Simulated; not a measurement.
A geometry optimisation was started from the structure below. [BHCl]+, start shape: bent 120.

```xyz
3

B      0.2047     0.0000    -0.5011
H      1.1994     0.0000     0.0732
Cl    -1.4041     0.0000     0.4278
```
Charge +1, spin multiplicity 1.

Question: Where does a relaxation with frozen-core CCSD(T)/def2-TZVP, restricted take it?

Answer: After 7 energy evaluations the energy has fallen by 45.2 kcal/mol and the intended bonds are there, in a shape that is linear. The end point (C∞v): minimum.

Final geometry:
Bond lengths (Å): B1–H2 1.175, B1–Cl3 1.596; angles (°): H2–B1–Cl3 180.0.

Bonds are judged by distance (1.2 times the sum of covalent radii, 1.32 for bridging hydrogen, 1.5 where pieces are held stiffly; atoms across a flat four-ring of two O, N, S or halogen bridges, and doubly bridged s-block atoms, are not joined).
